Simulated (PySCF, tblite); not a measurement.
Isomers of C3H7ClO3Si. Computed values, GFN2-xTB/tblite, gas phase, harmonic and unscaled. Against measured fundamentals such values can be off by several per cent, at times by over 20. Modes of hydrogen on silicon can be 10 to 20 % off. One conformer each.

Electronic energies: PBE0/pcSseg-1 single points on the GFN2-xTB geometries (PySCF, gas phase).

```tsv
SMILES	electronic energy, lowest = 0 (kcal/mol)
CO[C@@H]1CO[Si@H](Cl)O1	0.0
CO[C@@H]1CO[Si@@H](Cl)O1	0.1
CO[Si](Cl)(C=O)OC	8.0
```

Task: How do GFN2-xTB zero-point energies change the relative energies?

Result: 
| SMILES | ZPE (kcal/mol) | of it from modes above 1550 cm⁻¹ | electronic (kcal/mol) | with ZPE, lowest = 0 (kcal/mol) | lowest mode (cm⁻¹) | rings |
| --- | --- | --- | --- | --- | --- | --- |
| CO[C@@H]1CO[Si@H](Cl)O1 | 66.0 | 28.7 | 0.0 | 0.0 | 35 | 1 |
| CO[C@@H]1CO[Si@@H](Cl)O1 | 66.1 | 28.7 | 0.1 | 0.1 | 48 | 1 |
| CO[Si](Cl)(C=O)OC | 64.3 | 32.1 | 8.0 | 6.3 | 50 | 0 |

The zero-point energies span 1.8 kcal/mol, from `CO[Si](Cl)(C=O)OC` to `CO[C@@H]1CO[Si@@H](Cl)O1`. The order is unchanged.

Task: And how do the electronic energies of GFN2-xTB itself compare?

Result: `CO[C@@H]1CO[Si@H](Cl)O1` 0.9; `CO[C@@H]1CO[Si@@H](Cl)O1` 0.0; `CO[Si](Cl)(C=O)OC` 42.8 kcal/mol, lowest = 0. Against the energies above, taken from the same isomer `CO[C@@H]1CO[Si@H](Cl)O1`, the largest difference is 33.9 kcal/mol.

Task: What do entropy and thermal enthalpy add at 298.15 K and 1 bar (rigid rotor, harmonic oscillator, one conformer each)?

Result: 
| SMILES | point group | symmetry number | S (cal/(mol K)) | H − H(0) (kcal/mol) | ZPE + H − H(0) − TS (kcal/mol) |
| --- | --- | --- | --- | --- | --- |
| CO[C@@H]1CO[Si@H](Cl)O1 | C1 | 1 | 96.1 | 6.32 | 43.7 |
| CO[C@@H]1CO[Si@@H](Cl)O1 | C1 | 1 | 95.9 | 6.33 | 43.8 |
| CO[Si](Cl)(C=O)OC | C1 | 1 | 110.5 | 8.05 | 39.4 |

Wall-clock times with 15 atoms in the input: PBE0/pcSseg-1 NMR shielding in PySCF (3 runs), 53 to 55 s each. They ran on one thread of Arm Neoverse N1. The times give a sense of scale. The hosts were shared with other jobs, which can slow a run.
